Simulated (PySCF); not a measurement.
Compound: C5H8Cl2.
InChI=1S/C5H8Cl2/c1-4(2)3-5(6)7/h5H,1,3H2,2H3

Method used: TDDFT PBE0/def2-SVPD, vertical, gas phase, core orbitals frozen in the response in PySCF 2.14.0, density-fitted response routines. Isolated species at its GFN2-xTB geometry (one conformer only). Torsions of this conformer, `[CH2:1]=[C:2]([CH3:3])[CH2:4][CH:5]([Cl:6])[Cl:7]`: C1–C2–C4–C5 -114°, C2–C4–C5–Cl6 60°.

Orbital energies (eV): HOMO-3 -9.18, HOMO-2 -8.75, HOMO-1 -8.66, HOMO -7.55, LUMO -0.41, LUMO+1 0.32, LUMO+2 0.47.

Lowest singlets, with some entries withheld (?).

```
state  ν̃ (cm⁻¹)      f  main configurations (H = HOMO, L = LUMO)
   S1      50930  0.065                     H→L (84%), H→L+1 (9%)
   S2          ?      ?                                         ?
   S3      55620  0.014                  H→L+2 (56%), H→L+1 (28%)
   S4          ?      ?                                         ?
   S5      57190  0.086     H→L+2 (29%), H→L+1 (26%), H→L+3 (20%)
   S6      58830  0.017                               H-3→L (72%)
```

**Question.** Fill in the withheld entries.

**Answer.** 
- S2: ν̃ = 55380 cm⁻¹; f = 0.018; H-1→L (55%), H-2→L (23%)
- S4: ν̃ = 56180 cm⁻¹; f = 0.0079; H-2→L (52%), H-1→L (23%), H→L+1 (8%)

**Question.** How far apart are S3 and S4, in eV and cm⁻¹?

**Answer.** 6.965 − 6.896 = 0.069 eV, or about 560 cm⁻¹.

**Question.** Where do the lowest triplets lie (Tamm–Dancoff)?

**Answer.** T1 4.29 eV, H→L (60%), H→L+1 (24%); T2 6.12 eV, H-1→L (30%), H→L+1 (18%), H-2→L (18%). E(S1) − E(T1) = +2.02 eV.

**Question.** What is the mean static polarisability from the same response equations?

**Answer.** 88.8 au (13.16 Å³), with principal values 76.7, 83.9 and 105.8 au.

The TDDFT PBE0/def2-SVPD run behind this (15 atoms in its input) took 41 s of wall time on one thread of Intel Xeon Platinum 8259CL, with a peak memory of 0.84 GiB. The host was shared with other jobs, which can slow a run.
